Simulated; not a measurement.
Ideal-gas functions of C$_{2}$H$_{3}$BOS (`BOC#CS`) at 500 K and 1 bar, from a frequency run at PBE0-D4/def2-TZVP.

Molar mass 85.92 g/mol, point group Cs (symmetry number 1), electronic degeneracy 1, moments of inertia 11.37, 344.831, 356.202 u Å². Harmonic wavenumbers (cm⁻¹, unscaled): 38, 128, 190, 261, 332, 486, 523, 575, 974, 1006, 1033, 1082, 1260, 1372, 2367, 2605, 2675, 2723.

Use S(trans) = R[1.5 ln M + 2.5 ln T − 1.1517]; rotational temperatures θ = 24.2544 K / I; S(rot) = R[ln(√π/σ · √(T³/θAθBθC)) + 1.5]; for each mode x = 1.438777 ν̃/T, S = R[x/(eˣ − 1) − ln(1 − e⁻ˣ)] and H = RT x/(eˣ − 1); 1 cm⁻¹ = 0.0119627 kJ/mol; R = 8.31446 J/(mol·K).

Task: By hand: the entropy, in J/(mol·K).

Result: Translation 175.1. Rotation: θ = 2.1332, 0.0703, 0.0681 K, giving 113.8. Vibration, mode by mode: 26.72, 16.67, 13.44, 10.89, 9.00, 6.17, 5.66, 5.02, 2.02, 1.88, 1.77, 1.58, 1.05, 0.81, 0.07, 0.04, 0.03, 0.03, in all 102.8. Electronic 0.0. Sum 391.7 J/(mol·K).

Task: By hand: H − E and G − E in kJ/mol, counted from the electronic energy.

Result: Zero-point energy ½ × 19630 × 0.0119627 = 117.4; thermal vibration 24.6; translation, rotation and pV give 4 RT = 16.6. H − E = 158.6 kJ/mol, and G − E = 158.6 − 500 × 391.7/1000 = -37.2 kJ/mol.

Vibration gives 26 % of the entropy, 43.4 J/(mol·K) of it from the modes under 150 cm⁻¹: soft modes count most, and the harmonic formula is weakest for them. The sum counts one conformer and one mirror image; others add a mixing term.

Wall times of runs on this molecule (8 atoms): PBE0-D4/def2-TZVP relaxation, 38 s; PBE0-D4/def2-TZVP vibrational analysis, 2.6 min. They ran on 2 threads of Arm Neoverse V1. The hosts were shared, so the times are rough. The program was a development build.
